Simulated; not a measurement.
Reactions of BH$_{7}$O$_{2}$Si$_{2}$ (`O[SiH2]BO[SiH3]`).

Program: an electronic-structure code. Geometries: PBE0-D4/def2-TZVP. ΔE: electronic, gas phase. CBS: MP2 limit from def2 TZ/QZ plus the TZ coupled-cluster correction, frozen cores. This one scheme is used for every species. DFT in def2-TZVPP. B3LYP here is the variant with VWN-RPA as its local correlation; programs differ in this. For Ga, Ge outer-core shells are correlated without core-valence functions, which leaves a few kJ/mol of doubt a bond. Scalar relativity is left out up to krypton. One conformer a species, not always the lowest.

```
                                                                      reaction  B3LYP-D4 (eV)  CCSD(T)/CBS(def2) (eV)
                     `O[SiH2]BO[SiH3]` + `N=CF` → `[SiH3]BO[SiH3]` + `N=C(O)F`           0.88                    0.98
`O[SiH2]BO[SiH3]` + `CO[SiH2][GeH3]` → `O[SiH2][BH][GeH3]` + `CO[SiH2]O[SiH3]`           0.20                    0.11
          `O[SiH2]BO[SiH3]` + `[NH2][AlH2]` → `O[SiH2][NH][AlH2]` + `BO[SiH3]`          -1.04                   -1.09
   `O[SiH2]BO[SiH3]` + `[SiH3][GaH][Cl]` → `O[SiH2][GaH][SiH3]` + `[SiH3]OBCl`          -0.06                   -0.07
       `O[SiH2]BO[SiH3]` + `N[Si](O)(O)O` → `O[SiH2]N[Si](O)(O)O` + `BO[SiH3]`          -1.17                   -1.18
               `O[SiH2]BO[SiH3]` + `CC[SiH3]` → `O[SiH2]CC[SiH3]` + `BO[SiH3]`          -0.26                   -0.28
           `O[SiH2]BO[SiH3]` + `CN[SiH2]O` → `CN([SiH2]O)[SiH2]O` + `BO[SiH3]`          -1.04                   -1.07
     `O[SiH2]BO[SiH3]` + `CS[SiH](Cl)Cl` → `CSBO[SiH3]` + `O[SiH2][SiH](Cl)Cl`          -0.46                   -0.42
             `O[SiH2]BO[SiH3]` + `CS[SiH2]O` → `O[SiH2][SiH2]O` + `CSBO[SiH3]`          -0.33                   -0.30
          `O[SiH2]BO[SiH3]` + `C#[C][ZnH]` → `O[SiH2][BH][ZnH]` + `C#CO[SiH3]`           2.84                    2.96
```

Largest T1 diagnostic: 0.016, for `C#[C][ZnH]`.

Wall times of runs on species here (5 to 15 atoms): PBE0-D4/def2-TZVPP single point (27 runs), 0.75 to 10 s each on 2 to 4 threads, plus one NVIDIA H100 GPU for 3 of the runs; PBE0-D4/def2-TZVP vibrational analysis (21 runs), 18 s to 8.4 min each on 2 to 4 threads, plus one NVIDIA H100 GPU for one of the runs. They ran on various AMD EPYC, Arm Neoverse and Intel Xeon processors (where recorded). Some hosts and some GPUs were shared, so the times are rough. The program was a development build.
